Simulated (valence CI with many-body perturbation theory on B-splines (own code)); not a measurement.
**E1 transitions of Sg⁷²⁺**

Method: valence CI with perturbative core correlation (CI+MBPT): six valence electrons over a frozen Dirac-Fock core [Ar] 3d10, a basis of 9 s, 9 p, 8 d, 6 f, 3 g, 1 h functions for each j, with the one-electron correlation potential Σ1, the two-electron term Σ2, the three-electron term Σ3, Breit, model QED; selected CI, second order for the rest, scaled by the run's own slope (own B-spline code, finite nucleus).

No measured spectrum was set against this ion. As an estimate, large intervals hold to a few tenths of a per cent, small ones and those within an open d or f shell to about a per cent. Among the levels kept, up to 700 cm⁻¹ of a level comes from second order outside the variational space, and about a tenth of that is noise between levels of different J, which matters for small intervals.

Lines 51 to 100 of 162 in falling wavelength, among levels below 992.91 eV, chosen from the strongest by gf and those to the six lowest levels. Wavelengths and rates use the calculated energies. Electric multipoles are in the length gauge with retardation, E1 and E2 with the static RPA response of the core. Weak lines are less certain than strong ones. Lines between different terms over intervals too small for the method are left out, as are lines whose strength nearly cancels. The highest levels of a list are the least certain.

Levels are named by their leading jj configuration (3d3/2^4 stands for four electrons in 3d with j = 3/2), which in mixed levels can hold well under half, so a name can repeat and another be missing. Letters in brackets count levels of one name in rising energy.

| λ vac (Å) | Upper | Lower | A (s⁻¹) | log gf | Branch % |
| --- | --- | --- | --- | --- | --- |
| 46.21 | (4s^2 4p1/2 4p3/2^2 4d3/2) J=2 [b] | (4s^2 4p1/2^2 4d3/2 4d5/2) J=2 | 2.07e+08 | -3.48 | 0.0 |
| 46.19 | (4s^2 4p1/2 4p3/2^2 4d3/2) J=0 | (4s^2 4p1/2 4p3/2^3) J=1 | 9.36e+10 | -1.52 | 97.1 |
| 46.10 | (4s^2 4p1/2^2 4d3/2 4f5/2) J=4 | (4s^2 4p1/2^2 4p3/2 4f5/2) J=3 | 1.14e+10 | -1.48 | 12.3 |
| 46.04 | (4s^2 4p1/2 4p3/2^3) J=2 | (4s^2 4p1/2^2 4p3/2 4d5/2) J=2 | 6.45e+07 | -3.99 | 0.3 |
| 45.44 | (4s^2 4p1/2^2 4d3/2^2) J=2 | (4s^2 4p1/2^2 4p3/2 4d3/2) J=3 | 3.62e+10 | -1.25 | 28.2 |
| 45.39 | (4s^2 4p1/2^2 4d3/2^2) J=2 | (4s^2 4p1/2^2 4p3/2 4d3/2) J=1 | 4.29e+10 | -1.18 | 33.4 |
| 45.19 | (4s^2 4p1/2^2 4p3/2 4d3/2) J=2 | (4s^2 4p1/2^2 4p3/2^2) J=2 | 4.59e+10 | -1.15 | 100.0 |
| 44.78 | (4s^2 4p1/2^2 4d3/2 4d5/2) J=3 | (4s^2 4p1/2^2 4p3/2 4d5/2) J=2 | 2.98e+10 | -1.20 | 2.9 |
| 44.45 | (4s^2 4p1/2 4p3/2^2 4d3/2) J=2 [c] | (4s^2 4p1/2^2 4d3/2 4d5/2) J=1 | 3.67e+08 | -3.26 | 0.0 |
| 44.30 | (4s^2 4p1/2^2 4d3/2^2) J=2 | (4s^2 4p1/2^2 4p3/2 4d3/2) J=2 | 4.93e+10 | -1.14 | 38.4 |
| 44.11 | (4s^2 4p1/2^2 4p3/2 4d3/2) J=1 | (4s^2 4p1/2^2 4p3/2^2) J=2 | 7.61e+10 | -1.18 | 70.8 |
| 44.08 | (4s^2 4p1/2 4p3/2^2 4d3/2) J=3 [b] | (4s^2 4p1/2^2 4d3/2 4d5/2) J=2 | 1.35e+08 | -3.56 | 0.0 |
| 44.06 | (4s^2 4p1/2^2 4p3/2 4d3/2) J=3 | (4s^2 4p1/2^2 4p3/2^2) J=2 | 1.45e+10 | -1.53 | 100.0 |
| 43.84 | (4s^2 4p1/2 4p3/2^2 4d3/2) J=1 [b] | (4s^2 4p1/2^2 4d3/2 4d5/2) J=1 | 1.68e+08 | -3.84 | 0.0 |
| 43.79 | (4s^2 4p1/2 4p3/2^2 4d3/2) J=2 [b] | (4s^2 4p1/2 4p3/2^3) J=2 | 1.59e+10 | -1.64 | 1.3 |
| 43.71 | (4s^2 4p1/2 4p3/2^2 4d3/2) J=2 [c] | (4s^2 4p1/2^2 4d3/2 4d5/2) J=2 | 7.29e+08 | -2.98 | 0.0 |
| 43.64 | (4s^2 4p1/2^2 4d3/2 4d5/2) J=2 | (4s^2 4p1/2^2 4p3/2 4d5/2) J=2 | 1.41e+09 | -2.70 | 0.1 |
| 43.49 | (4s^2 4p1/2^2 4d3/2 4d5/2) J=3 | (4s^2 4p1/2^2 4p3/2 4d5/2) J=4 | 2.76e+10 | -1.26 | 2.6 |
| 43.12 | (4s^2 4p1/2 4p3/2^2 4d3/2) J=1 [b] | (4s^2 4p1/2^2 4d3/2 4d5/2) J=2 | 1.57e+08 | -3.88 | 0.0 |
| 43.10 | (4s^2 4p1/2^2 4p3/2 4f5/2) J=2 | (4s^2 4p1/2^2 4p3/2 4d5/2) J=1 | 6.45e+09 | -2.05 | 0.4 |
| 43.04 | (4s^2 4p1/2^2 4p3/2 4f5/2) J=3 | (4s^2 4p1/2^2 4p3/2 4d5/2) J=3 | 2.04e+10 | -1.40 | 1.1 |
| 43.03 | (4s^2 4p1/2^2 4d3/2 4d5/2) J=4 | (4s^2 4p1/2^2 4p3/2 4d5/2) J=4 | 7.38e+10 | -0.73 | 16.6 |
| 42.93 | (4s^2 4p1/2 4p3/2^2 4d3/2) J=2 [b] | (4s^2 4p1/2 4p3/2^3) J=1 | 4.71e+09 | -2.19 | 0.4 |
| 42.93 | (4s^2 4p1/2^2 4d3/2 4d5/2) J=1 | (4s^2 4p1/2^2 4p3/2 4d5/2) J=2 | 5.29e+10 | -1.36 | 3.1 |
| 42.89 | (4s^2 4p1/2^2 4d3/2^2) J=0 | (4s^2 4p1/2^2 4p3/2 4d3/2) J=1 | 1.62e+11 | -1.35 | 100.0 |
| 42.82 | (4s^2 4p1/2^2 4p3/2 4f5/2) J=1 | (4s^2 4p1/2^2 4p3/2 4d5/2) J=1 | 1.28e+10 | -1.97 | 1.0 |
| 42.62 | (4s^2 4p1/2 4p3/2^2 4d3/2) J=2 [c] | (4s^2 4p1/2^2 4d3/2 4d5/2) J=3 | 1.44e+09 | -2.71 | 0.0 |
| 42.28 | (4s^2 4p1/2^2 4d3/2 4f5/2) J=4 | (4s^2 4p1/2^2 4d3/2 4d5/2) J=4 | 6.13e+10 | -0.83 | 65.8 |
| 42.10 | (4s^2 4p1/2^2 4p3/2 4f5/2) J=2 | (4s^2 4p1/2^2 4p3/2 4d5/2) J=3 | 1.57e+10 | -1.68 | 1.0 |
| 41.87 | (4s^2 4p1/2 4p3/2^2 4d3/2) J=3 [b] | (4s^2 4p1/2 4p3/2^3) J=2 | 6.66e+09 | -1.91 | 0.0 |
| 41.84 | (4s^2 4p1/2^2 4d3/2 4f5/2) J=4 | (4s^2 4p1/2^2 4d3/2 4d5/2) J=3 | 6.42e+09 | -1.82 | 6.9 |
| 41.54 | (4s^2 4p1/2 4p3/2^2 4d3/2) J=2 [c] | (4s^2 4p1/2 4p3/2^3) J=2 | 9.06e+08 | -2.93 | 0.0 |
| 41.00 | (4s^2 4p1/2 4p3/2^2 4d3/2) J=1 [b] | (4s^2 4p1/2 4p3/2^3) J=2 | 2.11e+10 | -1.80 | 0.1 |
| 40.94 | (4s^2 4p1/2^2 4p3/2 4f5/2) J=4 | (4s^2 4p1/2^2 4p3/2 4d5/2) J=3 | 1.34e+08 | -3.52 | 0.0 |
| 40.76 | (4s^2 4p1/2 4p3/2^2 4d3/2) J=2 [c] | (4s^2 4p1/2 4p3/2^3) J=1 | 7.09e+09 | -2.05 | 0.0 |
| 40.75 | (4s^2 4p1/2^2 4p3/2 4f5/2) J=3 | (4s^2 4p1/2^2 4p3/2 4d5/2) J=2 | 6.85e+08 | -2.92 | 0.0 |
| 40.25 | (4s^2 4p1/2 4p3/2^2 4d3/2) J=1 [b] | (4s^2 4p1/2 4p3/2^3) J=1 | 1.29e+10 | -2.03 | 0.0 |
| 39.91 | (4s^2 4p1/2^2 4p3/2 4f5/2) J=2 | (4s^2 4p1/2^2 4p3/2 4d5/2) J=2 | 1.25e+10 | -1.83 | 0.8 |
| 39.67 | (4s^2 4p1/2^2 4p3/2 4f5/2) J=1 | (4s^2 4p1/2^2 4p3/2 4d5/2) J=2 | 9.09e+09 | -2.19 | 0.7 |
| 37.88 | (4s^2 4p1/2^2 4p3/2 4f5/2) J=4 | (4s^2 4p1/2^2 4p3/2 4d5/2) J=4 | 3.45e+09 | -2.18 | 0.1 |
| 37.19 | (4s^2 4p1/2^2 4p3/2 4f7/2) J=3 | (4s^2 4p1/2^2 4p3/2 4d5/2) J=3 | 9.94e+10 | -0.84 | 14.8 |
| 37.00 | (4s^2 4p1/2^2 4p3/2 4f7/2) J=4 | (4s^2 4p1/2^2 4p3/2 4d5/2) J=3 | 2.73e+11 | -0.30 | 40.8 |
| 36.53 | (4s^2 4p1/2^2 4p3/2 4f7/2) J=2 | (4s^2 4p1/2^2 4p3/2 4d5/2) J=1 | 3.77e+11 | -0.42 | 57.2 |
| 35.81 | (4s^2 4p1/2^2 4p3/2 4f7/2) J=2 | (4s^2 4p1/2^2 4p3/2 4d5/2) J=3 | 2.67e+08 | -3.59 | 0.0 |
| 35.47 | (4s^2 4p1/2^2 4p3/2 4f7/2) J=3 | (4s^2 4p1/2^2 4p3/2 4d5/2) J=2 | 5.54e+11 | -0.14 | 82.6 |
| 34.69 | (4s^2 4p1/2^2 4p3/2 4f7/2) J=5 | (4s^2 4p1/2^2 4p3/2 4d5/2) J=4 | 7.40e+11 | 0.17 | 100.0 |
| 34.65 | (4s^2 4p1/2^2 4p3/2 4f7/2) J=3 | (4s^2 4p1/2^2 4p3/2 4d5/2) J=4 | 3.82e+09 | -2.32 | 0.6 |
| 34.49 | (4s^2 4p1/2^2 4p3/2 4f7/2) J=4 | (4s^2 4p1/2^2 4p3/2 4d5/2) J=4 | 1.71e+11 | -0.56 | 25.6 |
| 34.21 | (4s^2 4p1/2^2 4p3/2 4f7/2) J=2 | (4s^2 4p1/2^2 4p3/2 4d5/2) J=2 | 2.68e+11 | -0.63 | 40.6 |
| 31.86 | (4s^2 4p1/2 4p3/2^2 4d3/2) J=2 [a] | (4s^2 4p1/2^2 4d3/2^2) J=2 | 5.60e+08 | -3.37 | 2.1 |

Cost: the calculation behind this took 17 min of wall time on one thread of Intel Xeon at 2.3 GHz. The host was shared, so the time is rough.
